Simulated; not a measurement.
Results of a calculation; reference values are marked as such.
Species: Es40+. Configuration: [Kr] 4d10 4f13 (the NIST ground configuration).

Level of theory: scalar-relativistic Kohn-Sham, exchange-only LDA, spin-polarised, spherical densities, point nucleus; open shells are filled with parallel spins first (spin-orbit coupling, left out, can overturn this in heavy ions) (a radial shooting solver on a logarithmic mesh with Libxc functionals).

Energy parts (hartree):
total: -32954.9837
kinetic: 40412.4361
electron-nucleus: -81686.1283
Hartree: 8777.3131
exchange: -458.6045

Orbitals (lengths in bohr, moments of r in powers of bohr):
[
 {"orbital": "1s up", "occ.": "1", "eigenvalue (hartree)": "-5171.753", "<1/r>": "141.8", "<r^2>": "0.0002105"},
 {"orbital": "1s down", "occ.": "1", "eigenvalue (hartree)": "-5171.754", "<1/r>": "141.8", "<r^2>": "0.0002105"},
 {"orbital": "2s up", "occ.": "1", "eigenvalue (hartree)": "-1037.692", "<1/r>": "33.44", "<r^2>": "0.003114"},
 {"orbital": "2s down", "occ.": "1", "eigenvalue (hartree)": "-1037.688", "<1/r>": "33.44", "<r^2>": "0.003114"},
 {"orbital": "2p up", "occ.": "3", "eigenvalue (hartree)": "-846.4575", "<1/r>": "26.56", "<r^2>": "0.002915"},
 {"orbital": "2p down", "occ.": "3", "eigenvalue (hartree)": "-846.4542", "<1/r>": "26.56", "<r^2>": "0.002915"},
 {"orbital": "3s up", "occ.": "1", "eigenvalue (hartree)": "-305.8151", "<1/r>": "12.24", "<r^2>": "0.01992"},
 {"orbital": "3s down", "occ.": "1", "eigenvalue (hartree)": "-305.7608", "<1/r>": "12.24", "<r^2>": "0.01992"},
 {"orbital": "3p up", "occ.": "3", "eigenvalue (hartree)": "-253.5994", "<1/r>": "10.34", "<r^2>": "0.02206"},
 {"orbital": "3p down", "occ.": "3", "eigenvalue (hartree)": "-253.5406", "<1/r>": "10.34", "<r^2>": "0.02206"},
 {"orbital": "3d up", "occ.": "5", "eigenvalue (hartree)": "-213.9341", "<1/r>": "9.504", "<r^2>": "0.01845"},
 {"orbital": "3d down", "occ.": "5", "eigenvalue (hartree)": "-213.8869", "<1/r>": "9.506", "<r^2>": "0.01845"},
 {"orbital": "4s up", "occ.": "1", "eigenvalue (hartree)": "-116.6412", "<1/r>": "5.444", "<r^2>": "0.08823"},
 {"orbital": "4s down", "occ.": "1", "eigenvalue (hartree)": "-116.5622", "<1/r>": "5.442", "<r^2>": "0.08826"},
 {"orbital": "4p up", "occ.": "3", "eigenvalue (hartree)": "-99.27782", "<1/r>": "4.705", "<r^2>": "0.1039"},
 {"orbital": "4p down", "occ.": "3", "eigenvalue (hartree)": "-99.20478", "<1/r>": "4.703", "<r^2>": "0.1039"},
 {"orbital": "4d up", "occ.": "5", "eigenvalue (hartree)": "-83.96169", "<1/r>": "4.282", "<r^2>": "0.1096"},
 {"orbital": "4d down", "occ.": "5", "eigenvalue (hartree)": "-83.88999", "<1/r>": "4.281", "<r^2>": "0.1096"},
 {"orbital": "4f up", "occ.": "7", "eigenvalue (hartree)": "-68.72290", "<1/r>": "3.979", "<r^2>": "0.09858"},
 {"orbital": "4f down", "occ.": "6", "eigenvalue (hartree)": "-68.64107", "<1/r>": "3.977", "<r^2>": "0.09868"}
]

The highest occupied level is 4f down at -1867.8 eV. Spin moment in Bohr magnetons: 1. For comparison, the ionisation energy in NIST's Atomic Spectra Database is 1780 eV (theoretical). In exact Kohn-Sham theory the highest level is minus the ionisation energy, but local and semilocal functionals leave it too shallow, through self-interaction and a potential that decays too fast; potentials with the right tail come closer. Summed over all electrons, <r^2> = 3.559 bohr^2, which gives a Langevin (diamagnetic) susceptibility term of -2.82 x 10^-6 cm^3/mol.

Run time: the calculation behind this took 0.25 s on one thread (processor not recorded).
